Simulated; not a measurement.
Charge is removed step by step from the 7s1/2 level of neutral radium, starting from [Rn] 7s2. Method: Dirac Kohn-Sham, PBE, spin-unpolarised, spherical densities, finite nucleus; Fermi nuclear charge, rms radius 5.7211 fm; computed with a radial shooting solver on a logarithmic mesh with Libxc functionals.

\begin{tabular}{lrrr}
removed (e) & E - E(0) (eV) & eigenvalue (eV) & E minus straight line (eV) \\ \hline
0 & 0.000 & -3.279 & 0.000 \\
0.125 & 0.442 & -3.799 & -0.238 \\
0.25 & 0.950 & -4.328 & -0.410 \\
0.375 & 1.525 & -4.868 & -0.515 \\
0.5 & 2.167 & -5.416 & -0.552 \\
0.625 & 2.879 & -5.973 & -0.520 \\
0.75 & 3.661 & -6.537 & -0.418 \\
0.875 & 4.514 & -7.111 & -0.245 \\
1 & 5.439 & -7.692 & 0.000 \\
\end{tabular}

Removing the whole electron costs 5.439 eV by Delta-SCF, against 3.279 eV from minus the eigenvalue at the starting occupation. Slater's transition state (half an electron removed) gives 5.416 eV. Integrating minus the eigenvalue over the occupation (Janak's theorem) gives 5.439 eV. The mean slope of the eigenvalue, de/dn, is 4.41 eV per electron. Ionisation energy of Ra in the NIST Atomic Spectra Database: 5.278 eV (measured).

Beside tabulated values, note that spin-unpolarised runs miss the spin-polarisation part of the exchange energy of open shells.

Run times: 9 timed runs behind this took 0.2 to 0.24 s of wall time each (median 0.22 s), on one thread (processor not recorded).
